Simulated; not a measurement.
`CCOB(F)Cl` and `FB(Cl)O[SiH3]` differ in one atom or group.

PBE0-D4/def2-TZVP geometries, multiplicity 1. Each molecule was computed in one conformer, which needn't be the lowest.

| property | `CCOB(F)Cl` |
| --- | --- |
| size of the dipole moment (B3LYP/def2-TZVPP) / D | 2.58 |
| HOMO–LUMO gap (PBE0/def2-TZVPP) / eV | 9.79 |
| HOMO energy (PBE0/def2-TZVPP) / eV | -9.20 |
| HOMO energy (PBE/def2-TZVPP) / eV | -7.69 |
| size of the dipole moment (ωB97M-V/def2-TZVPP) / D | 2.56 |
| HOMO–LUMO gap (PBE/def2-TZVPP) / eV | 7.24 |

(1) Give the same properties after the change, and the shifts. (Best estimate.)

## Answers

(1) The program gave:
```
                                          property  `FB(Cl)O[SiH3]`  shift
  size of the dipole moment (B3LYP/def2-TZVPP) / D             1.84  -0.74
              HOMO–LUMO gap (PBE0/def2-TZVPP) / eV             9.08  -0.71
                HOMO energy (PBE0/def2-TZVPP) / eV            -9.28  -0.08
                 HOMO energy (PBE/def2-TZVPP) / eV            -7.77  -0.08
size of the dipole moment (ωB97M-V/def2-TZVPP) / D             1.82  -0.74
               HOMO–LUMO gap (PBE/def2-TZVPP) / eV             6.70  -0.54
```

With PBE0 the HOMO falls by 0.08 eV and the LUMO falls by 0.80 eV, so the gap narrows by about 0.72 eV. PBE moves the HOMO by -0.08 eV and ωB97M-V by -0.09 eV. Dipoles are sizes alone; their direction can turn.

B3LYP here is the variant with VWN-RPA as its local correlation; programs differ in this.

Positive LUMOs are unbound, so they and the gaps depend on the basis.

Wall times of runs on species here (8 to 11 atoms): PBE0-D4/def2-TZVPP single point (2 runs), 2.8 to 5.5 s each; B97M-V/def2-TZVPP single point (2 runs), 7 to 11 s each; wB97M-V/def2-TZVPP single point (2 runs), 9 to 17 s each; PBE0-D4/def2-TZVP relaxation (2 runs), 32 to 58 s each; PBE0-D4/def2-TZVP vibrational analysis (2 runs), 2.6 to 3.7 min each. They ran on 2 to 4 threads of AMD EPYC 7B13 (where recorded). Some hosts were shared with other jobs. The program was a development build.
